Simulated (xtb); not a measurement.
xtb input (GFN1-xTB):

```bash
xtb mol.xyz --gfn 1 --opt tight --chrg 0 --uhf 1
```
mol.xyz:
```
2

B     -0.00000000    -0.00000000    -0.73975084
O      0.00000000     0.00000000     0.46234428
```

Output:

```
-----------------------------------------------------------
     |                   =====================                   |
     |                           x T B                           |
     |                   =====================                   |
     |                         S. Grimme                         |
     |          Mulliken Center for Theoretical Chemistry        |
     |                    University of Bonn                     |
      -----------------------------------------------------------

   xtb is free software: you can redistribute it and/or modify it under
   the terms of the GNU Lesser General Public License as published by
   the Free Software Foundation, either version 3 of the License, or
   (at your option) any later version.

   xtb is distributed in the hope that it will be useful,
   but WITHOUT ANY WARRANTY; without even the implied warranty of
   MERCHANTABILITY or FITNESS FOR A PARTICULAR PURPOSE.  See the
   GNU Lesser General Public License for more details.

   Cite this work as:
   * C. Bannwarth, E. Caldeweyher, S. Ehlert, A. Hansen, P. Pracht,
     J. Seibert, S. Spicher, S. Grimme, WIREs Comput. Mol. Sci., 2020, 11,
     e01493. DOI: 10.1002/wcms.1493

   for GFN2-xTB:
   * C. Bannwarth, S. Ehlert and S. Grimme., J. Chem. Theory Comput., 2019,
     15, 1652-1671. DOI: 10.1021/acs.jctc.8b01176
   for GFN1-xTB:
   * S. Grimme, C. Bannwarth, P. Shushkov, J. Chem. Theory Comput., 2017,
     13, 1989-2009. DOI: 10.1021/acs.jctc.7b00118
   for GFN0-xTB:
   * P. Pracht, E. Caldeweyher, S. Ehlert, S. Grimme, ChemRxiv, 2019, preprint.
     DOI: 10.26434/chemrxiv.8326202.v1
   for GFN-FF:
   * S. Spicher and S. Grimme, Angew. Chem. Int. Ed., 2020, 59, 15665-15673.
     DOI: 10.1002/anie.202004239

   for ALPB and GBSA implicit solvation:
   * S. Ehlert, M. Stahn, S. Spicher, S. Grimme, J. Chem. Theory Comput.,
     2021, 17, 4250-4261. DOI: 10.1021/acs.jctc.1c00471

   for ddCOSMO and CPCM-X implicit solvation:
   * M. Stahn, S. Ehlert, S. Grimme, J. Phys. Chem. A,
     2023, XX, XXXX-XXXX. DOI: 10.1021/acs.jpca.3c04382

   for DFT-D4:
   * E. Caldeweyher, C. Bannwarth and S. Grimme, J. Chem. Phys., 2017,
     147, 034112. DOI: 10.1063/1.4993215
   * E. Caldeweyher, S. Ehlert, A. Hansen, H. Neugebauer, S. Spicher,
     C. Bannwarth and S. Grimme, J. Chem. Phys., 2019, 150, 154122.
     DOI: 10.1063/1.5090222
   * E. Caldeweyher, J.-M. Mewes, S. Ehlert and S. Grimme, Phys. Chem. Chem. Phys.
     2020, 22, 8499-8512. DOI: 10.1039/D0CP00502A

   for sTDA-xTB:
   * S. Grimme and C. Bannwarth, J. Chem. Phys., 2016, 145, 054103.
     DOI: 10.1063/1.4959605

   in the mass-spec context:
   * V. Asgeirsson, C. Bauer and S. Grimme, Chem. Sci., 2017, 8, 4879.
[...]
         #    Occupation            Energy/Eh            Energy/eV
      -------------------------------------------------------------
         1        2.0000           -0.7767198             -21.1356
         2        2.0000           -0.5991415             -16.3035
         3        2.0000           -0.5637666             -15.3409
         4        2.0000           -0.5637666             -15.3409
         5        1.0000           -0.3994623             -10.8699 (HOMO)
         6                         -0.1977182              -5.3802 (LUMO)
         7                         -0.1977182              -5.3802
         8                          0.8997510              24.4835
      -------------------------------------------------------------
                  HL-Gap            0.2017441 Eh            5.4897 eV
             Fermi-level           -0.3901023 Eh          -10.6152 eV

 SCC (total)                   0 d,  0 h,  0 min,  0.001 sec
 SCC setup                      ...        0 min,  0.000 sec (  6.784%)
 Dispersion                     ...        0 min,  0.000 sec (  2.109%)
 classical contributions        ...        0 min,  0.000 sec (  0.703%)
 integral evaluation            ...        0 min,  0.000 sec ( 34.171%)
 iterations                     ...        0 min,  0.000 sec ( 17.020%)
 molecular gradient             ...        0 min,  0.000 sec ( 27.468%)
 printout                       ...        0 min,  0.000 sec (  6.674%)

         :::::::::::::::::::::::::::::::::::::::::::::::::::::
         ::                     SUMMARY                     ::
         :::::::::::::::::::::::::::::::::::::::::::::::::::::
         :: total energy              -6.059587331688 Eh    ::
         :: gradient norm              0.000027789020 Eh/a0 ::
         :: HOMO-LUMO gap              5.489736235044 eV    ::
         ::.................................................::
         :: SCC energy                -6.125680884060 Eh    ::
         :: -> electrostatic           0.035696669869 Eh    ::
         :: repulsion energy           0.066257254911 Eh    ::
         :: dispersion energy         -0.000163702539 Eh    ::
         :: halogen bond corr.         0.000000000000 Eh    ::
         :: add. restraining           0.000000000000 Eh    ::
         :: total charge              -0.000000000000 e     ::
         :::::::::::::::::::::::::::::::::::::::::::::::::::::

           -------------------------------------------------
          |                Property Printout                |
           -------------------------------------------------

    * Orbital Energies and Occupations

         #    Occupation            Energy/Eh            Energy/eV
      -------------------------------------------------------------
         1        2.0000           -0.7767198             -21.1356
         2        2.0000           -0.5991415             -16.3035
         3        2.0000           -0.5637666             -15.3409
         4        2.0000           -0.5637666             -15.3409
         5        1.0000           -0.3994623             -10.8699 (HOMO)
         6                         -0.1977182              -5.3802 (LUMO)
         7                         -0.1977182              -5.3802
         8                          0.8997510              24.4835
      -------------------------------------------------------------
                  HL-Gap            0.2017441 Eh            5.4897 eV
             Fermi-level           -0.3901023 Eh          -10.6152 eV

  Mulliken/CM5 charges         n(s)   n(p)   n(d)
     1B     0.43777  0.39184   1.141  1.421  0.000
     2O    -0.43777 -0.39184   1.722  4.716  0.000

Wiberg/Mayer (AO) data.
largest (>0.10) Wiberg bond orders for each atom

 ---------------------------------------------------------------------------
     #   Z sym  total        # sym  WBO       # sym  WBO       # sym  WBO
 ---------------------------------------------------------------------------
     1   5 B    2.306 --     2 O    2.306
     2   8 O    2.306 --     1 B    2.306
 ---------------------------------------------------------------------------

Topologies differ in total number of bonds
Writing topology from bond orders to xtbtopo.mol

 dipole moment from electron density (au)
     X       Y       Z
   0.0000   0.0000  -1.1246  total (Debye):    2.858

           -------------------------------------------------
          |                Geometry Summary                 |
           -------------------------------------------------

      molecular mass/u    :       26.8104330
   center of mass at/Å    :        0.0000000       0.0000000      -0.0228891
  moments of inertia/u·Å² :        0.0000000E+00   0.9242614E+01   0.9242614E+01
rotational constants/cm⁻¹ :             Infinity   0.1823903E+01   0.1823903E+01

 * 1 selected distances

     #   Z          #   Z                                           value/Å
     0   0          0   0                                         0.0000000 (max)

 * 0 distinct bonds (by element types)

   Z      Z             #   av. dist./Å        max./Å        min./Å

optimized geometry written to: xtbopt.xyz

           -------------------------------------------------
          | TOTAL ENERGY               -6.059587331688 Eh   |
          | GRADIENT NORM               0.000027789020 Eh/α |
          | HOMO-LUMO GAP               5.489736235044 eV   |
           -------------------------------------------------

------------------------------------------------------------------------
------------------------------------------------------------------------
 total:
 SCF:
 ANC optimizer:
Note: The following floating-point exceptions are signalling: IEEE_DIVIDE_BY_ZERO IEEE_DENORMAL
normal termination of xtb
```
